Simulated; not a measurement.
Reactions of BH6NSi, SMILES `B[SiH2]N`.

Program: an electronic-structure code. Geometries: PBE0-D4/def2-TZVP. ΔE: electronic, gas phase. CBS: MP2 limit from def2 TZ/QZ plus the TZ coupled-cluster correction, frozen cores. This one scheme is used for every species. For Ge, Se outer-core shells are correlated without core-valence functions, which leaves a few kJ/mol of doubt a bond. Scalar relativity is left out up to krypton. One conformer a species, not always the lowest.

(1) Order these by ΔE at CCSD(T)/CBS, lowest first. (Best estimate.)
A. `B[SiH2]N` + `[CH2]1[NH][AlH]1` → `B[N]1[CH2][AlH]1` + `N[SiH3]`
B. `B[SiH2]N` + `F[SiH2]BC[SiH3]` → `BCB[SiH2]F` + `N[SiH2][SiH3]`
C. `B[SiH2]N` + `[SiH3][SiH2][SeH]` → `B[Se][SiH2][SiH3]` + `N[SiH3]`
D. `B[SiH2]N` + `N[SiH](O)Cl` → `N[SiH2]O[SiH](N)Cl` + BH₃
E. `B[SiH2]N` + `N[Si](O)(F)F` → `N[SiH2][Si](N)(F)F` + `BO`
F. `B[SiH2]N` + `C=C[NH][GeH3]` → `B[N]([GeH3])C=C` + `N[SiH3]`
G. `B[SiH2]N` + `N[SiH](N)Cl` → `N[SiH2]N[SiH](N)Cl` + BH₃
H. `B[SiH2]N` + `OBF` → `B[SiH2]OBF` + NH₃

Largest T1 diagnostic: 0.015, for `[CH2]1[NH][AlH]1`.

Answers

(1) F (-41.9 kcal/mol), A (-39.2 kcal/mol), D (-35.7 kcal/mol), C (-27.8 kcal/mol), G (-23.4 kcal/mol), H (-10.5 kcal/mol), E (-8.0 kcal/mol), B (-6.1 kcal/mol).

Wall-clock times of runs on species here: PBE0-D4/def2-TZVP vibrational analysis (16 runs), 3.5 s to 3 min each. They ran on 2 to 4 threads of various AMD EPYC, Arm Neoverse and Intel Xeon processors (where recorded). Some shared hosts; development build.
